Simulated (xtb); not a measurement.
Someone meant to run GFN2-xTB in xtb on CH5S (SMILES C[SH2+]), charge +1, singlet, at a GFN2-xTB geometry, atoms displaced at random by about 0.06 Å a coordinate.

Input for xtb:
```
$ xtb mol.xyz --gfn 2 --chrg 1 --uhf 0 --opt --alpb dmmf --json

# file mol.xyz
7

C     -1.09857331    -0.22095133     0.33583874
S      0.59892499     0.08022143    -0.35372243
H     -1.80074272     0.45616975    -0.21997479
H     -1.45571377    -1.22668250     0.11738173
H     -1.23452530     0.19117438     1.40525937
H      0.83367500     1.16007028     0.41205725
H      1.21539958    -0.66324266     0.72302158
```

It wrote (shortened):

```
   ID    Z sym.   atoms
    1    6 C      1
    2   16 S      2
    3    1 H      3-7

           -------------------------------------------------
          |                Calculation Setup                |
           -------------------------------------------------

########################################################################
[ERROR] Program stopped due to fatal error
-2- Could not setup defaults
-1- solv_model_loadInternalParam: solvent: 'dmmf' is not parametrized
########################################################################
```

Problem. Why isn't this the intended calculation, and what should change?

Solution. The solvent name is misspelt. The program stops before any SCF cycle: `-1- solv_model_loadInternalParam: solvent: 'dmmf' is not parametrized`. Mend: a solvent from the ALPB list, or none as in the mended run.
```diff
-$ xtb mol.xyz --gfn 2 --chrg 1 --uhf 0 --opt --alpb dmmf --json
+$ xtb mol.xyz --gfn 2 --chrg 1 --uhf 0 --opt --json
```
The mended run converges to -7.45109 Eh.
